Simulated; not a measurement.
Values are calculated unless marked as measured or tabulated.
Species: Md68+. Configuration: [Ar] 3d10 4s2 4p3 (the NIST ground configuration).

Level of theory: non-relativistic Kohn-Sham, B86b exchange with PBE correlation, spin-unpolarised, spherical densities, point nucleus; relativity is left out, which matters for an element this heavy (a radial shooting solver on a logarithmic mesh with Libxc functionals).

Energy parts (hartree):
| part | energy |
|---|---|
| total | -27905.8408 |
| kinetic | 27903.9671 |
| electron-nucleus | -59819.1236 |
| Hartree | 4340.6914 |
| exchange-correlation | -331.3757 |

Orbitals (lengths in bohr, moments of r in powers of bohr; <r^-3> diverges for s and p1/2; r(max) is where P^2 peaks):
| orbital | occ. | eigenvalue (hartree) | <1/r> | <r^2> | r(max) | <r^-3> |
|---|---|---|---|---|---|---|
| 1s | 2 | -4642.178 | 100.4 | 0.0002989 | 0.009938 | - |
| 2s | 2 | -950.2855 | 23.97 | 0.004537 | 0.05357 | - |
| 2p | 6 | -927.6565 | 24.01 | 0.003322 | 0.04141 | 37810 |
| 3s | 2 | -354.8598 | 9.748 | 0.02582 | 0.1423 | - |
| 3p | 6 | -344.1641 | 9.708 | 0.02334 | 0.1330 | 9174 |
| 3d | 10 | -324.7408 | 9.635 | 0.01738 | 0.1030 | 1684 |
| 4s | 2 | -181.5780 | 5.089 | 0.09202 | 0.2870 | - |
| 4p | 3 | -176.6555 | 5.047 | 0.08900 | 0.2808 | 3298 |
| 4d | 0 | -168.1017 | 4.962 | 0.08073 | 0.2627 | 592.8 |
| 4f | 0 | -158.0091 | 4.794 | 0.06298 | 0.2084 | 174.9 |
| 5s | 0 | -110.3147 | 3.125 | 0.2433 | 0.4886 | - |
| 5p | 0 | -107.8097 | 3.101 | 0.2411 | 0.4858 | 1559 |

The highest occupied level is 4p at -4807.0 eV. The density falls to 0.001 e/bohr^3 at r = 0.72 bohr.

Time and hardware: the run behind this took 0.09 s (wall time) on one thread (processor not recorded).
